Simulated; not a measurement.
The numbers below are computed, except where a source is named.
Neutral barium, configuration [Xe] 6s2.

Code: a radial shooting solver on a logarithmic mesh with Libxc functionals. Model: Dirac Kohn-Sham, BLYP, spin-unpolarised, spherical densities, point nucleus.

Energy parts (eV):
part                      energy
total                 -221501.94
kinetic                236482.62
electron-nucleus      -538692.14
Hartree                 86120.63
exchange-correlation    -5413.05

Orbitals (lengths in bohr, moments of r in powers of bohr):
| orbital | occ. | eigenvalue (eV) | <r> | small-component weight |
|---|---|---|---|---|
| 1s1/2 | 2 | -37234.72 | 0.02558 | 4.28e-02 |
| 2s1/2 | 2 | -5882.813 | 0.1093 | 9.24e-03 |
| 2p1/2 | 2 | -5541.654 | 0.09192 | 9.27e-03 |
| 2p3/2 | 4 | -5159.744 | 0.09792 | 8.75e-03 |
| 3s1/2 | 2 | -1241.313 | 0.2917 | 2.79e-03 |
| 3p1/2 | 2 | -1098.142 | 0.2816 | 2.73e-03 |
| 3p3/2 | 4 | -1024.342 | 0.2935 | 2.59e-03 |
| 3d3/2 | 4 | -773.0947 | 0.2644 | 2.47e-03 |
| 3d5/2 | 6 | -757.3605 | 0.2681 | 2.43e-03 |
| 4s1/2 | 2 | -243.1735 | 0.6739 | 8.42e-04 |
| 4p1/2 | 2 | -191.1492 | 0.6969 | 7.78e-04 |
| 4p3/2 | 4 | -175.7364 | 0.7243 | 7.32e-04 |
| 4d3/2 | 4 | -90.7925 | 0.7950 | 5.90e-04 |
| 4d5/2 | 6 | -88.1750 | 0.8050 | 5.78e-04 |
| 5s1/2 | 2 | -33.3751 | 1.638 | 1.78e-04 |
| 5p1/2 | 2 | -19.8919 | 1.865 | 1.38e-04 |
| 5p3/2 | 4 | -17.8089 | 1.953 | 1.26e-04 |
| 6s1/2 | 2 | -3.0701 | 4.771 | 2.11e-05 |

The highest occupied level is 6s1/2 at -3.070 eV. The density falls to 0.001 e/bohr^3 at r = 5.48 bohr.

Run time: the run behind this took 0.12 s (wall time) on one thread (processor not recorded).
